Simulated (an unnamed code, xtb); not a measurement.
# Relative energy of two structures of CH5NOS2W

We compare X, a singlet given by its coordinates, with Y, a singlet given by its coordinates. Both are isolated molecules in the gas phase, relaxed with PBE0-D4/def2-SVP.

X (Å):

```yaml
atoms:
  - { symbol: C, position_ang: [-0.9666, -0.6092, 1.9762] }
  - { symbol: N, position_ang: [0.7657, -0.2524, -2.1613] }
  - { symbol: O, position_ang: [-0.4313, -0.5178, 0.6891] }
  - { symbol: S, position_ang: [2.2871, 1.2486, 0.3665] }
  - { symbol: S, position_ang: [-0.8273, 2.3313, -0.8402] }
  - { symbol: W, position_ang: [0.4255, 0.6363, -0.4862] }
  - { symbol: H, position_ang: [-1.7775, 0.1262, 2.1101] }
  - { symbol: H, position_ang: [-1.3731, -1.6216, 2.1235] }
  - { symbol: H, position_ang: [-0.1863, -0.4222, 2.7330] }
  - { symbol: H, position_ang: [1.6418, -0.7142, -2.3905] }
  - { symbol: H, position_ang: [0.1503, -0.1958, -2.9685] }
```

Close contacts (Å): C1–O3 1.40, C1–W6 3.09, N2–W6 1.93, O3–W6 1.86, S4–W6 2.14, S5–W6 2.14, C1–H7 1.10, C1–H8 1.10, C1–H9 1.10, N2–H10 1.02, N2–H11 1.02, W6–H10 2.63, W6–H11 2.63.

Y (Å):

```csv
atom,x (Å),y (Å),z (Å)
C,-0.8755,-0.4877,2.1006
N,0.7771,-0.1683,-2.4927
O,-0.8922,1.6598,-0.7905
S,2.0950,1.3398,0.2153
S,-0.3978,-1.2993,0.5354
W,0.3606,0.5088,-0.7384
H,-1.5948,0.3228,1.9204
H,-1.3480,-1.2606,2.7215
H,0.0131,-0.0941,2.6125
H,1.7093,-0.4484,-2.7921
H,0.1533,-0.0727,-3.2921
```

Close contacts (Å): C1–S5 1.83, N2–W6 1.93, O3–W6 1.70, S4–W6 2.15, S5–W6 2.34, C1–H7 1.10, C1–H8 1.10, C1–H9 1.10, N2–H10 1.02, N2–H11 1.02, W6–H10 2.64, W6–H11 2.63.

Task: Estimate which is lower in electronic energy at CCSD(T)/def2-SVP + ΔMP2/def2-TZVPP, and by roughly how much.

Result: CCSD(T)/def2-SVP + ΔMP2/def2-TZVPP gives E(Y) − E(X) = −0.085 eV, favouring structure Y, but this leans on the basis-set step: CCSD(T) alone gives +0.075 eV.

How the difference moves with the method:

```tsv
level	geometry	E(Y) − E(X) (eV)	departure from the last row (eV)	job, with rough time for the two
PBE0-D4/def2-SVP	PBE0-D4/def2-SVP	+0.072	+0.158	optimisation, 3.2 min
HF/def2-SVP	PBE0-D4/def2-SVP	+0.410	+0.496	part of the CCSD(T) run
MP2/def2-SVP	PBE0-D4/def2-SVP	−0.017	+0.069	part of the CCSD(T) run
CCSD(T)/def2-SVP	PBE0-D4/def2-SVP	+0.075	+0.161	single point
CCSD(T)/def2-SVP + ΔMP2/def2-TZVPP	PBE0-D4/def2-SVP	−0.085		single point, 3.3 min
```

PBE0-D4/def2-SVP, HF/def2-SVP, CCSD(T)/def2-SVP put the two in the other order. MP2/def2-SVP finds them nearly level. The largest departure from CCSD(T)/def2-SVP + ΔMP2/def2-TZVPP is that of HF/def2-SVP, 0.496 eV. Levels run at GFN2-xTB geometries aren't shown. The last row adds to CCSD(T) the change of the MP2 difference between the two basis sets, here −0.161 eV, a large step that makes the value less sure.

With thermal terms from frequencies at re-optimised GFN2-xTB minima (ideal gas, soft modes damped towards free rotors, one conformer each, 298.15 K, 1 atm): on the last row, ΔE + ΔZPE = −0.107, ΔH = −0.110, ΔG = −0.093 eV.

The T1 diagnostic of structures X and Y is large, so the coupled-cluster value is less sure. The correlated steps freeze 13 core orbitals. Atoms past krypton carry core potentials in the def2 sets and no spin–orbit term is included. Codes used: unnamed code, xtb 6.7.1; the last row on 2 threads of AMD EPYC 7R43 64-Core Processor (Zen 3) on a shared host.
